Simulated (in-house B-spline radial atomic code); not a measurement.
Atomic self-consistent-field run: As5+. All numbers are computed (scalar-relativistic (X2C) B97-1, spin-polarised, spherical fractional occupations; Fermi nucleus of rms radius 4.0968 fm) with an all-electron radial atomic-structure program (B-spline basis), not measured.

Command:
```bash
python run_scf.py task.json out
```
Settings (nuclear radius in fm, mass in u):
```
Z                33
configuration    [Ar] 3d10
hamiltonian      x2c
method           b97_1
spin_polarised   True
nucleus          fermi
rms_radius       4.0968
atomic_mass      74.92159
speed_of_light   137.035999084
```

Output (hartree, bohr):
```
 radial grid: 66 intervals, B-splines of order 8, outer radius 12.1053 bohr

 iter        energy (Eh)    residual
    1       -2239.945872    7.06e-01
    2       -2244.867426    7.85e-01
    3       -2254.215287    1.09e-01
    4       -2254.435405    1.84e-02
    5       -2254.439712    3.94e-03
    6       -2254.439811    2.52e-03
    7       -2254.439918    2.72e-04
    8       -2254.439919    3.70e-06
    9       -2254.439919    1.95e-08

 total energy                     -2254.43992
 kinetic                            2304.9621
 electron-nucleus                  -5371.9765
 Hartree                             895.1160
 exact exchange                      -17.0379
 exchange-correlation                -65.5036

 orbital      occ     eigenvalue          <r>       <r^2>       <1/r>       r_max
 1s up      1.000      -434.5558    0.0450979  0.00274972     34.1753     0.02928
 1s down    1.000      -434.5558    0.0450979  0.00274972     34.1753     0.02928
 2s up      1.000       -57.7560     0.202326   0.0483466      7.4921        0.17
 2s down    1.000       -57.7560     0.202326   0.0483466      7.4921        0.17
 2p up      3.000       -50.9205     0.177073   0.0384178     7.23169      0.1362
 2p down    3.000       -50.9205     0.177073   0.0384178     7.23169      0.1362
 3s up      1.000        -9.7222     0.597058    0.410478     2.40721      0.5219
 3s down    1.000        -9.7222     0.597058    0.410478     2.40721      0.5219
 3p up      3.000        -7.5909     0.614719     0.44312     2.24016      0.5214
 3p down    3.000        -7.5909     0.614719     0.44312     2.24016      0.5214
 3d up      5.000        -4.0731      0.65901    0.539291     1.93732      0.4759
 3d down    5.000        -4.0731      0.65901    0.539291     1.93732      0.4759
```


One-electron X2C: radii and densities carry no picture-change correction, so inner-shell <1/r> comes out high (for 1s by about 2 % at Z = 33, 5 % at 54, 10 % at 75, 30 % at 118) and <r> low.

The run behind this took 0.2 s (wall time) on one thread (processor not recorded).
